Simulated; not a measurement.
Q: The mean radii <r> (bohr) of the occupied orbitals of an atom or ion are listed with their occupations. Method: scalar-relativistic Kohn-Sham, LB94 model potential, spin-polarised, spherical densities, finite nucleus; Fermi nuclear charge, rms radius of each element as measured or else 0.836 A^(1/3) + 0.57 fm; computed with a radial shooting solver on a logarithmic mesh with Libxc functionals.

| orbital | occ. | <r> |
|---|---|---|
| 1s up | 1 | 0.01299 |
| 1s down | 1 | 0.01299 |
| 2s up | 1 | 0.05441 |
| 2s down | 1 | 0.05441 |
| 2p up | 3 | 0.05109 |
| 2p down | 3 | 0.05109 |
| 3s up | 1 | 0.1385 |
| 3s down | 1 | 0.1386 |
| 3p up | 3 | 0.1424 |
| 3p down | 3 | 0.1425 |
| 3d up | 5 | 0.1289 |
| 3d down | 5 | 0.1290 |
| 4s up | 1 | 0.2726 |
| 4s down | 1 | 0.2723 |
| 4p up | 1 | 0.2850 |

Name the element and its charge. Open shells, if any, are filled with parallel spins first.

A: Z = 95, americium, charge +64: Am64+ in [Ar] 3d10 4s2 4p1. The 1s radius gives Z: for a bare nucleus <r> = (2 gamma + 1)/(2Z) with gamma = sqrt(1 - (Z/c)^2), 0.01285 bohr for Z = 95, and screening makes it slightly larger (0.01299 here). The occupations add up to 31, and the charge is Z minus that.

Cost: the run behind this needed 0.22 s (wall time) on one thread (processor not recorded).
